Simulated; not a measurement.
Problem. All-electron atom: Bk+ in [Rn] 5f5 6d1 7s2 7p2 (not the ground configuration). Method: Dirac Kohn-Sham, PBE, spin-unpolarised, spherical densities, finite nucleus; open shells fill j = l - 1/2 first; Fermi nuclear charge, rms radius 5.82 fm (estimated from 0.836 A^(1/3) + 0.57 fm); computed with a radial shooting solver on a logarithmic mesh with Libxc functionals.

Spin-orbit splittings of the eigenvalues, e(l+1/2) - e(l-1/2), with zeta = 2 splitting/(2l+1) and mean radii in bohr:

| shell | occ. | splitting (eV) | zeta (eV) | <r> j=l-1/2 | <r> j=l+1/2 |
|---|---|---|---|---|---|
| 2p | 6 | 4996 | 3330 | 0.04177 | 0.05270 |
| 3p | 6 | 1167 | 778.0 | 0.1271 | 0.1467 |
| 3d | 10 | 229.3 | 91.72 | 0.1261 | 0.1317 |
| 4p | 6 | 312.4 | 208.3 | 0.2909 | 0.3287 |
| 4d | 10 | ? | ? | 0.3233 | 0.3343 |
| 4f | 14 | 15.34 | 4.384 | 0.3188 | 0.3241 |
| 5p | 6 | 79.11 | 52.74 | 0.6204 | 0.6988 |
| 5d | 10 | 11.98 | 4.792 | 0.7658 | 0.7920 |
| 5f | 5 | 1.847 | 0.5276 | 1.054 | 1.076 |
| 6p | 6 | 15.09 | 10.06 | 1.392 | 1.598 |
| 6d | 1 | 1.364 | 0.5457 | 2.145 | 2.243 |
| 7p | 2 | 1.994 | 1.330 | 3.541 | 4.067 |

Estimate the 4d splitting.

Solution. 56.36 eV (zeta = 22.54 eV).

The run behind this took 0.22 s of wall time on one thread (processor not recorded).
